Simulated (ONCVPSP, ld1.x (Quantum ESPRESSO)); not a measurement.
**Hardness and transferability of assorted potentials**

Generated with ld1.x 7.5 (TM, RRKJ, ultrasoft, PAW), atompaw 4.2 or ONCVPSP 4.0.1. The cutoff is in Ry: for ld1.x and atompaw files where the sum of valence levels is converged to 10 mRy in a Bessel basis, for ONCV files where the hardest occupied wave has 1 mHa per electron of residual kinetic energy. The error is the largest all-electron minus pseudo excitation energy over each file’s own four to seven test configurations (ionisations up to +4, promotions, holes and added fractions of an electron), all of which were solved. The labels leave out finer settings (local radius, basis sizes, second energies), which also bear on the numbers. Spin-polarised tests are not counted. The rows are a selection from randomly drawn settings: files with unsolved tests, undetermined cutoffs or missed reference levels are left out.

A true bound ghost makes a file unfit for plane-wave use even where its test errors are small: the radial tests pick states by their node count and pass the ghost by.

| element | potential | cutoff (Ry) | largest error (meV) | bound ghosts |
| --- | --- | --- | --- | --- |
| C | ONCV, PBEsol, scalar-relativistic, rc 1.15/1.20/1.10 (spd), local smoothed, core correction yes, reference 2s2, qcut 7/8.2/8.4, projectors 2/2/2 | 42 | +39 | none |
| C | ONCV, PBE, scalar-relativistic, rc 1.10/2.10 (sp), local smoothed, core correction yes, reference 2s2 2p2, qcut 5.4/5.4, projectors 2/1 | 45 | +735 | none |
| F | ONCV, PBE, scalar-relativistic, rc 0.65/1.00 (sp), local smoothed, core correction no, reference 2s1.5 2p5.5, qcut 11.4/12.2, projectors 2/3 | 115 | +73 | none |
| Zn | RRKJ, LDA (PZ), scalar-relativistic, rc 1.10/1.10/1.45 (spd), local s, core correction no, reference 3s2 3p6 3d9 4s0 4p0 | 120 | +3002 | none |
| Ge | ONCV, PW91, scalar-relativistic, rc 1.80/2.00/0.95 (spd), local d, core correction no, reference 3d10 4s2 4p2, qcut 3.9/4.8/15.8, projectors 1/3/0 | 212 | +29 | s, p |
| Nb | ONCV, PBEsol, scalar-relativistic, rc 1.95/2.25/2.30 (spd), local smoothed, core correction yes, reference 4s2 4p6 4d4 5s0.5 5p0.5, qcut 7/7.7/7.8, projectors 2/3/2 | 31 | -1.3 | none |
| Ru | ONCV, PBEsol, scalar-relativistic, rc 1.45/1.60/2.05 (spd), local smoothed, core correction yes, reference 4s2 4p6 4d7 5s0.5, qcut 7.9/7.2/6.9, projectors 2/2/2 | 50 | +1.2 | none |
| Cd | ONCV, PBE, scalar-relativistic, rc 1.60/1.65/1.05 (spd), local d, core correction yes, reference 4s2 4p6 4d10 5s2, qcut 8.5/9.8/9.5, projectors 3/2/0 | 77 | -329 | none |
| At | TM, revPBE, fully relativistic, rc 1.80/2.30/2.35 (spd), local smoothed, core correction no, reference 6s2 6p5 | 30 | -165 | none |

(1) Fill in the row for Se: ONCV, LDA (Perdew-Wang 92), scalar-relativistic, rc 0.90/0.85/1.12 (spd), local smoothed, core correction yes, reference 3s2 3p6 3d10 4s2 4p4, qcut 11.4/19.5/15.5, projectors 2/3/2.

Answers

(1) cutoff 182 Ry, largest error -4.6 meV, bound ghosts: none.

Time and hardware: 10 timed runs behind this took 1.4 to 4.9 s of wall time each (median 3.2 s), on one thread (processor not recorded).
